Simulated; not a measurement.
Reactions of BH$_{5}$O$_{3}$Si (`OB(O)O[SiH3]`).

Calculated with an electronic-structure code (gas phase, PBE0-D4/def2-TZVP geometries, no zero-point term in ΔE). CCSD(T)/CBS adds triple-zeta CCSD(T) − MP2 to the extrapolated MP2 energy (def2 sets, frozen cores). This one scheme is used for every species. Open shells (•) are unrestricted, without spin–orbit coupling. Elements past krypton have def2 core potentials. For Br, Sn, Te outer-core shells are correlated without core-valence functions, which leaves a few kJ/mol of doubt a bond. Scalar relativity is left out up to krypton. Each species was taken in one conformer, which may not be the lowest.

```json
{"reaction": "`OB(O)O[SiH3]` → `O[B]O[SiH3]`• + `[OH]`•", "CCSD(T)/CBS(def2) (kJ/mol)": "?"}
{"reaction": "`OB(O)O[SiH3]` + `C[SiH2]O` → `C[SiH2]OB(O)O` + silanol", "CCSD(T)/CBS(def2) (kJ/mol)": "-3"}
{"reaction": "`OB(O)O[SiH3]` + `O[B](F)[AlH][F]` → `O[B](O[SiH3])[AlH][F]` + `OB(O)F`", "CCSD(T)/CBS(def2) (kJ/mol)": "?"}
{"reaction": "`OB(O)O[SiH3]` + `[OH][Al-]1([F])[O]C(C(F)(F)F)=CC(C(F)(F)F)=[O+]1` → `O[B-]1(O)OC(C(F)(F)F)=CC(C(F)(F)F)=[O+]1` + `[OH][Al]([F])[O][SiH3]`", "CCSD(T)/CBS(def2) (kJ/mol)": "147"}
{"reaction": "`OB(O)O[SiH3]` + `CCCF` → `FC[SiH3]` + `CCOB(O)O`", "CCSD(T)/CBS(def2) (kJ/mol)": "171"}
{"reaction": "`OB(O)O[SiH3]` + HBr → `OB(O)Br` + silanol", "CCSD(T)/CBS(def2) (kJ/mol)": "53"}
{"reaction": "`OB(O)O[SiH3]` + HCl → `OB(Cl)O[SiH3]` + H₂O", "CCSD(T)/CBS(def2) (kJ/mol)": "39"}
{"reaction": "`OB(O)O[SiH3]` + trichlorosilane → SiH₄ + `OB(O)O[Si](Cl)(Cl)Cl`", "CCSD(T)/CBS(def2) (kJ/mol)": "-18"}
{"reaction": "`OB(O)O[SiH3]` + `[NH2][SnH2][OH]` → `[OH][SnH2][NH][SiH3]` + `OB(O)O`", "CCSD(T)/CBS(def2) (kJ/mol)": "?"}
{"reaction": "`OB(O)O[SiH3]` + `C[Te][SiH2][SiH3]` → `OB([SiH3])O[SiH3]` + `C[Te][SiH2]O`", "CCSD(T)/CBS(def2) (kJ/mol)": "69"}
```

**Question.** Fill in the missing values. (Best estimate.)

**Answer.** The program gave: `OB(O)O[SiH3]` → `O[B]O[SiH3]`• + `[OH]`•: +643.7 kJ/mol; `OB(O)O[SiH3]` + `O[B](F)[AlH][F]` → `O[B](O[SiH3])[AlH][F]` + `OB(O)F`: +9.0 kJ/mol; `OB(O)O[SiH3]` + `[NH2][SnH2][OH]` → `[OH][SnH2][NH][SiH3]` + `OB(O)O`: +23.1 kJ/mol.

Largest T1 diagnostic: 0.015, for `O[B-]1(O)OC(C(F)(F)F)=CC(C(F)(F)F)=[O+]1`.

Wall-clock times of runs on species here (2 to 19 atoms): PBE0-D4/def2-TZVP relaxation (29 runs), 0.65 s to 1.8 min each on 2 to 11 threads, plus one NVIDIA H100 GPU for 5 of the runs; PBE0-D4/def2-TZVP vibrational analysis (19 runs), 0.8 s to 2.8 min each on 2 to 4 threads. They ran on various AMD EPYC, Arm Neoverse and Intel Xeon processors (where recorded). Some hosts and some GPUs were shared, and the program was a development build.
